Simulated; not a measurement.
Reaction (formal exchange of groups at a P–Si bond): `[AlH2][SiH2]P` + `B1C[SiH2]1` → `PB1C[SiH2]1` + `[AlH2][SiH3]`

Gas-phase electronic energies from the program, PBE0-D4/def2-TZVP geometries. CCSD(T)/CBS is the MP2 limit (def2-TZVPP, def2-QZVPP) plus CCSD(T) − MP2 in def2-TZVPP, frozen cores. This one scheme is used for every species. Each species was taken in one conformer, which may not be the lowest.

| level | ΔE (kJ/mol) |
| --- | --- |
| MP2/def2-TZVPP | -9.6 |
| HF/def2-QZVPP | -16.9 |

Task: What does CCSD(T)/CBS give? (An estimate is asked.)

Result: the program gave: -7.9 kJ/mol. The listed levels differ from it by -1.7, -9.0 kJ/mol.

Largest T1 diagnostic among the species: 0.017.

Leaving LDA and LC-ωPBE aside and taking each functional with its dispersion term where it has one, the values, not all of them listed here, spread over 8.2 kJ/mol, from B97M-V to ωB97M-V. LDA lies −5.0 kJ/mol from PBE without D4. At CCSD(T), def2-SVP lies −12.4 kJ/mol from the extrapolated value and def2-TZVPP −2.1 kJ/mol.

CCSD(T)/CBS has its own doubt, a few kJ/mol and more with outer-core shells, so smaller differences from it don't rank the levels.

Wall-clock times of runs on species here (7 to 10 atoms): CCSD(T)/def2-SVP single point (4 runs), 0.9 to 7 s each; PBE0-D4/def2-TZVP vibrational analysis (4 runs), 44 s to 4.9 min each. They ran on 2 threads of various Arm Neoverse and Intel Xeon processors (where recorded). Some hosts were shared, so the times are rough. The program was a development build.
